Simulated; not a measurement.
Total energies of methyldiphenylsulfonium nonaflate, `C[S+](c1ccccc1)c1ccccc1.O=S(=O)([O-])C(F)(F)C(F)(F)C(F)(F)C(F)(F)F` from the program at PBE0-D4/def2-TZVP, gas phase (1 Eh = 27.2114 eV = 2625.5 kJ/mol). The reference geometry is relaxed at r2SCAN-D4/def2-SVP.

| state | geometry | energy (Eh) |
| --- | --- | --- |
| charge 0 singlet | reference | -2574.90866 |
| charge 1 doublet | reference | -2574.57875 |
| charge -1 doublet | reference | -2574.93805 |
| charge -1 doublet | relaxed at r2SCAN-D4/def2-SVP | -2574.95460 |
| free C atom (triplet) | – | -37.80537 |
| free S atom (triplet) | – | -397.97371 |
| free H atom (doublet) | – | -0.50104 |
| free O atom (triplet) | – | -75.01860 |
| free F atom (doublet) | – | -99.67617 |

Single mean-field runs in def2-TZVP are fitted with def2-universal-jkfit.

(1) Work out the vertical ionisation energy to the doublet.

(2) Work out the vertical electron affinity, to the doublet.

(3) Give the fundamental gap IE − EA, the Mulliken electronegativity (IE + EA)/2 and the hardness (IE − EA)/2.

(4) How much does the charge -1 doublet relax, and what is the adiabatic electron affinity?

(5) What is the binding energy per atom against free atoms?

(1) E(charge 1 doublet) − E(charge 0 singlet) = -2574.57875 − (-2574.90866) = 0.32991 Eh = 8.98 eV. For comparison, −ε of the highest occupied level is 7.29 eV at this level, 1.69 eV less.

(2) E(charge 0 singlet) − E(charge -1 doublet) = -2574.90866 − (-2574.93805) = 0.02939 Eh = 0.80 eV. The basis lacks diffuse functions, which makes affinities too small.

(3) From the values in Eh: IE − EA = 0.32991 − 0.02939 = 0.30052 Eh = 8.18 eV; (IE + EA)/2 = 4.89 eV; (IE − EA)/2 = 4.09 eV. The HOMO–LUMO gap of the same run is 5.21 eV, 2.97 eV smaller than the fundamental gap.

(4) Relaxation: -2574.93805 − (-2574.95460) = 0.01655 Eh = 0.45 eV. Adiabatic electron affinity: 0.04594 Eh = 1.25 eV, without zero-point energy. 

(5) Atoms: 17 × (-37.80537) + 2 × (-397.97371) + 13 × (-0.50104) + 3 × (-75.01860) + 9 × (-99.67617) = -2567.29356 Eh. Binding: -2567.29356 − (-2574.90866) = 7.61510 Eh = 207.22 eV, or 4.71 eV for each of 44 atoms (no zero-point energy, no counterpoise term).

At PBE0-D4/def2-TZVP the highest occupied level of the charge -1 doublet lies above zero (up to 0.54 eV). By energy differences its removal costs 0.80 eV (vertical, to the charge 0 singlet, at PBE0-D4/def2-TZVP); self-interaction error and the lack of diffuse functions both raise the level.

Time and hardware: 4 timed runs behind this (PBE0-D4/def2-TZVP single point; inputs of 44 atoms) took 6 to 30 s of wall time each, on one NVIDIA H100 GPU, with 2 threads of AMD EPYC 7R13. Launch command: `dft run in.yaml --threads 2 --pin off --events-out ev --progress --plain --max-ram 22528MiB --backend cuda --devices 0, --max-vram 18GiB`. The hosts and some GPUs were shared, so the times are rough. The program was a development build.
